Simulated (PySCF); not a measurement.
The aim was a calculation of C2H6Al, doublet, geometry from GFN2-xTB (such geometries of metal compounds can be far from the true shape) (the spin is typed, not shown lowest) with CASSCF(5,4)/6-31G run with PySCF.

Input for PySCF:
```python
from pyscf import gto, scf, mcscf
import numpy

mol = gto.M(
    atom='''
Al    0.32681103    0.17538728    0.42436993
C     1.17816663    0.09040025   -1.40360172
H     1.22899060   -0.93213525   -1.79640347
H     2.20650524    0.47286056   -1.39213459
H     0.63194794    0.68222746   -2.14779866
C    -1.57886108   -0.30563739    0.88327671
H    -1.82425636   -1.34230856    0.62366657
H    -2.30774237    0.32601711    0.36160559
H    -1.77982181   -0.19527326    1.95620546
''',
    basis='6-31g',
    spin=1,
    verbose=4,
)

mf = scf.ROHF(mol)
mf.kernel()
mc = mcscf.CASSCF(mf, 4, 6)
mc.fix_spin_(ss=0.75)
mc.kernel()
occ = numpy.linalg.eigvalsh(mc.fcisolver.make_rdm1(mc.ci, mc.ncas, mc.nelecas))[::-1]
ss = mc.fcisolver.spin_square(mc.ci, mc.ncas, mc.nelecas)[0]
print('natural occupations', occ.round(4), ' <S^2>', round(ss, 4))
```

It wrote (shortened):

```
ecp = {}

******** <class 'pyscf.scf.rohf.ROHF'> ********
method = ROHF
initial guess = minao
damping factor = 0
level_shift factor = 0
DIIS = <class 'pyscf.scf.diis.CDIIS'>
diis_start_cycle = 1
diis_space = 8
diis_damp = 0
SCF conv_tol = 1e-09
SCF conv_tol_grad = None
SCF max_cycles = 50
direct_scf = True
direct_scf_tol = 1e-13
num. doubly occ = 15  num. singly occ = 1
Set gradient conv threshold to 3.16228e-05
init E= -321.009219171601
  HOMO = -0.0773367431054499  LUMO = 0.0269251673204021  gap/eV = 2.83711
cycle= 1 E= -321.023445831622  delta_E= -0.0142  |g|= 0.211  |ddm|= 1.79
  HOMO = -0.102310444822985  LUMO = 0.0553457760216602  gap/eV = 4.29004
cycle= 2 E= -321.055365300555  delta_E= -0.0319  |g|= 0.0589  |ddm|= 0.48
  HOMO = -0.0983950813541195  LUMO = 0.0586370458733523  gap/eV = 4.27306
cycle= 3 E= -321.059715793372  delta_E= -0.00435  |g|= 0.027  |ddm|= 0.177
  HOMO = -0.0971421368622745  LUMO = 0.0603860647599643  gap/eV = 4.28656
cycle= 4 E= -321.060162600839  delta_E= -0.000447  |g|= 0.00346  |ddm|= 0.0555
  HOMO = -0.0972145839896426  LUMO = 0.0606451509088204  gap/eV = 4.29558
cycle= 5 E= -321.060179767017  delta_E= -1.72e-05  |g|= 0.000569  |ddm|= 0.0125
  HOMO = -0.0970649251936435  LUMO = 0.0607321663076412  gap/eV = 4.29388
cycle= 6 E= -321.060180353973  delta_E= -5.87e-07  |g|= 0.000169  |ddm|= 0.00343
  HOMO = -0.0970885431363522  LUMO = 0.0607224597584699  gap/eV = 4.29426
cycle= 7 E= -321.06018038986  delta_E= -3.59e-08  |g|= 3.12e-05  |ddm|= 0.000832
  HOMO = -0.0970817722928885  LUMO = 0.0607244566599396  gap/eV = 4.29413
cycle= 8 E= -321.060180390734  delta_E= -8.74e-10  |g|= 4.77e-06  |ddm|= 9.06e-05
  HOMO = -0.0970833353540888  LUMO = 0.0607236880651791  gap/eV = 4.29415
Extra cycle  E= -321.060180390752  delta_E= -1.75e-11  |g|= 1.67e-06  |ddm|= 8.93e-06
converged SCF energy = -321.060180390752
Traceback (most recent call last):
  File "input.py", line 25, in <module>
  File "site-packages/pyscf/mcscf/mc1step.py", line 870, in kernel
  File "site-packages/pyscf/mcscf/casci.py", line 875, in check_sanity
  File "site-packages/pyscf/mcscf/casci.py", line 825, in ncore
AssertionError
```

**Question.** Find the mistake and give the fix.

**Answer.** The active electrons leave an odd number for the core. The run stops with an error: `AssertionError`. Mend: 5 active electrons.
```diff
 mf.kernel()
-mc = mcscf.CASSCF(mf, 4, 6)
+mc = mcscf.CASSCF(mf, 4, 5)
 mc.fix_spin_(ss=0.75)
```
The mended run converges to -321.06354 Eh.
